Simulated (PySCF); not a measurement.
Species: Hf(C5H4CHO)Cl3, C6H5Cl3HfO (singlet state).
Structure used (PBE0-D3(BJ)/def2-SVP), in Å, numbered top down from 1:
```
atom  x, y, z in Å
Hf1    0.4925   -0.0100   -1.4506
C2    -0.8072   -0.0046    0.6832
C3    -2.2822   -0.0422    0.6323
O4    -2.9206   -1.0621    0.6571
C5     0.0452   -1.1450    0.7398
C6     1.3744   -0.6856    0.7945
C7     1.3565    0.7397    0.7818
C8     0.0138    1.1595    0.7207
H9    -2.7752    0.9600    0.5807
H10   -0.3002   -2.1777    0.7255
H11    2.2688   -1.3078    0.8209
H12    2.2322    1.3881    0.7979
H13   -0.3439    2.1881    0.6879
Cl14   2.7071   -0.0146   -2.2348
Cl15  -0.5539    1.8503   -2.4379
Cl16  -0.5416   -1.8700   -2.4327
```

Computed at PBE0/pcSseg-1 (def2-TZVP on Hf) (PySCF, non-relativistic but for the core potentials past Kr), with Q(17O) = −0.0256 b, Q(35Cl) = −0.0817 b: O4, 17O (I = 5/2): χzz = 12.24 MHz, η = 0.535; Cl14, 35Cl (I = 3/2): χzz = -12.97 MHz, η = 0.434; Cl15, 35Cl (I = 3/2): χzz = -13.34 MHz, η = 0.428; Cl16, 35Cl (I = 3/2): χzz = -13.12 MHz, η = 0.407.

(1) Find the zero-field quadrupole resonance frequencies of 17O at O4.

(2) Where would the pure quadrupole (NQR) lines of 35Cl at Cl14 fall for the rigid, isolated species?

(3) Where would the pure quadrupole (NQR) lines of 35Cl at Cl15 fall for the rigid, isolated species?

(4) Find the zero-field quadrupole resonance frequencies of 35Cl at Cl16.

## Answers

(1) From the eigenvalues of H = χ/[4I(2I − 1)] × [3Iz² − I(I + 1) + η(Ix² − Iy²)], steps between neighbouring levels, labelled as for η = 0: ±1/2↔±3/2 2.336 MHz, ±3/2↔±5/2 3.496 MHz (oxygen bonded to C).

(2) From ν = (|χ|/2)√(1 + η²/3): ν = 6.683 MHz (chlorine bonded to Hf). For 37Cl the ratio of quadrupole moments, 0.7881, gives 5.267 MHz.

(3) From ν = (|χ|/2)√(1 + η²/3): ν = 6.871 MHz (chlorine bonded to Hf). For 37Cl the ratio of quadrupole moments, 0.7881, gives 5.415 MHz.

(4) From ν = (|χ|/2)√(1 + η²/3): ν = 6.737 MHz (chlorine bonded to Hf). For 37Cl the ratio of quadrupole moments, 0.7881, gives 5.310 MHz.

In a crystal, neighbours and librations shift these lines. Atoms past krypton carry effective core potentials; spin–orbit coupling is left out. With a basis this small, the couplings can be 20 % off.

Run time: the PBE0/pcSseg-1 Hf:def2-TZVP NMR shielding run behind this (16 atoms in its input) took 4.2 min (wall time) on one thread of Intel Xeon at 2.5 GHz, with a peak memory of 1.5 GiB. The host was shared, so the time is rough.
